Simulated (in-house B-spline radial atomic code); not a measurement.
RPA and G0W0 on CAM-B3LYP: Bh

Configuration [Rn] 5f14 6d5 7s2, highest spin, mean-field start CAM-B3LYP. Computed with an all-electron radial atomic-structure program (B-spline basis): all electrons, scalar-relativistic (spin-free one-electron X2C), finite nucleus, each spin shell either full or empty, empty states to l = 9 with an (l + 1/2)⁻⁴ tail; G0W0 by contour deformation at full frequency.

Without the two-electron picture change, the correlation of inner shells comes somewhat too large for so heavy an element.

Command:
```bash
python run_gw.py task.json out
```
Settings (radii: box in bohr, nucleus in fm):
```
Z                        107
electrons                107
configuration            [Rn] 5f14 6d5 7s2
hamiltonian              x2c
method                   camb3lyp
lmax                     9
rms_radius               5.97332
spin_polarised           True
box_radius               40
intervals                71
```

Run time, properties included: 19 s on 1 thread of Arm Neoverse V1, with other jobs on the host.

Energies (hartree):

```csv
term,value
mean-field total,-41565.14319
Hartree-Fock functional on these orbitals,-41550.36920
direct second order,-11.571
second-order exchange,2.7919
SOSEX correction,2.6335
```

What is the RPA correlation energy, and what remains with SOSEX?

RPA gives -10.16 hartree (-2.58 eV per electron); RPA + SOSEX gives -7.5265, and the second-order doubles -8.7796 hartree (no singles). RPA lacks exchange-type terms and so overcorrelates at short range.

Quasi-particle levels (eV):

| level | occupied | mean field | Σx - vxc | Σc | QP weight | G0W0 |
| --- | --- | --- | --- | --- | --- | --- |
| 6d up | yes | -7.626 | -2.17 | ? | ? | ? |
| 7s down | yes | -7.848 | 0.68 | -1.86 | 0.929 | -9.029 |
| 7s up | yes | -9.771 | -1.14 | -0.73 | 0.856 | -11.635 |

G0W0 = mean field + (Σx - vxc) + Σc, with Σc (partial-wave tail included) taken at the quasi-particle energy. Only the outer levels were computed. Levels of low weight are left out.

Where does G0W0 put 6d up?

At -9.732 eV, with Σc = 0.06 eV and a quasi-particle weight of 0.877. The tabulated removal energy is 7.7 ± 0.5 eV (NIST, semi-empirical); the calculation leaves out spin-orbit coupling, Breit and QED terms, and what these don't explain is the method's own error.
